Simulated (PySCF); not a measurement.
Predicted microwave data (PySCF 2.14.0, PBE0-D3(BJ)/def2-SVP geometry optimisation, gas phase) for one isomer of C5H9ClO2:

```
Rotational constants : A = 2551, B = 1299, C = 1087 MHz
Dipole components    : |μa| = 0.32 D, |μb| = 1.68 D, |μc| = 0.92 D
Inertial defect      : -122.14 u·Å²
κ                    : -0.71
```

Question: Which candidate fits, each taken in the one conformer that was computed?
A. `[CH3:1][C@@H:2]1[O:3][CH2:4][O:5][C@H:6]1[CH2:7][Cl:8]` with O5–C6–C7–Cl8 61°, C1–C2–O3–C4 -157°, C2–O3–C4–O5 38°, O3–C4–O5–C6 -25°, C4–O5–C6–C7 -122°
B. `[CH3:1][C:2](=[O:3])[O:4][C@H:5]([CH3:6])[CH2:7][Cl:8]` with C1–C2–O4–C5 -178°, C2–O4–C5–C6 -162°, O4–C5–C7–Cl8 58° (1-chloropropan-2-yl acetate)
C. `[CH3:1][C:2]([CH3:3])([Cl:4])[CH2:5][C:6](=[O:7])[OH:8]` with C1–C2–C5–C6 66°, C2–C5–C6–O7 -7°, C5–C6–O8–H 179°
D. `[CH3:1][C:2]([CH3:3])([CH2:4][Cl:5])[C:6](=[O:7])[OH:8]` with C1–C2–C4–Cl5 -62°, C1–C2–C6–O7 -119°, C2–C6–O8–H 180°

Answer: A. It is C[C@@H]1OCO[C@H]1CCl, an asymmetric top, point group C1. The candidates at the same level (rigid rotor, commonest isotopes):

```json
{"SMILES": "CC(=O)O[C@H](C)CCl", "A (MHz)": "2404", "B (MHz)": "1100", "C (MHz)": "965.3", "μa (D)": "0.16", "μb (D)": "1.38", "μc (D)": "0.62", "Δ (u·Å²)": "-146.16", "point group": "C1", "rotor": "asymmetric top"}
{"SMILES": "C[C@@H]1OCO[C@H]1CCl", "A (MHz)": "2551", "B (MHz)": "1299", "C (MHz)": "1087", "μa (D)": "0.32", "μb (D)": "1.68", "μc (D)": "0.92", "Δ (u·Å²)": "-122.14", "point group": "C1", "rotor": "asymmetric top"}
{"SMILES": "CC(C)(Cl)CC(=O)O", "A (MHz)": "3029", "B (MHz)": "1004", "C (MHz)": "904.5", "μa (D)": "1.77", "μb (D)": "0.33", "μc (D)": "0.03", "Δ (u·Å²)": "-111.53", "point group": "near Cs", "rotor": "near-prolate asymmetric top"}
{"SMILES": "CC(C)(CCl)C(=O)O", "A (MHz)": "3113", "B (MHz)": "1041", "C (MHz)": "942.3", "μa (D)": "1.87", "μb (D)": "1.15", "μc (D)": "0.00", "Δ (u·Å²)": "-111.37", "point group": "Cs", "rotor": "near-prolate asymmetric top"}
```

`CC(C)(CCl)C(=O)O` has A 22 % too high; `CC(C)(Cl)CC(=O)O` has B 23 % too low; `CC(=O)O[C@H](C)CCl` has B 15 % too low. No structure here is proved a minimum.

Cost: 4 timed runs behind this (PBE0-D3(BJ)/def2-SVP geometry optimisation; inputs of 17 atoms) needed 52 s to 4 min of wall time each, on one thread of various Arm Neoverse and Intel Xeon processors (where recorded). Some hosts were shared with other jobs.
